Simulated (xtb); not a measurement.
xtb input:

```bash
xtb mol.xyz --gfn 2 --sp --chrg 0 --uhf 2
```
mol.xyz:
```
2

Br    -0.00000000    -0.00000000    -0.03957855
H      0.00000000     0.00000000     1.38524928
```

Q: What final total energy does it print?

A: -4.32198 Eh (GFN2-xTB).
